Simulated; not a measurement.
These are PBE-D3(BJ)/def2-SVPD // PBE0-D3(BJ)/def2-SVP values and carry that method's errors. All species are isolated molecules in the gas phase.

Reference species: B24 double ring (neutral, multiplicity 1).

* **vertical electron affinity (Delta-SCF)**: 2.62 eV
* **LUMO**: -4.36 eV
* **dipole moment**: 0.00 D
* **HOMO–LUMO gap**: 1.29 eV

Changed species: B36 (hexagon with a central hole).

### Question
Give the shifts of the vertical electron affinity (Delta-SCF), LUMO, dipole moment and HOMO–LUMO gap.

### Answer
the vertical electron affinity (Delta-SCF) rises by 0.42 eV, to 3.04 eV; the LUMO decreases by 0.18 eV, to -4.54 eV; the dipole moment goes up by 2.33 D, to 2.33 D; the HOMO–LUMO gap falls by 0.18 eV, to 1.11 eV.
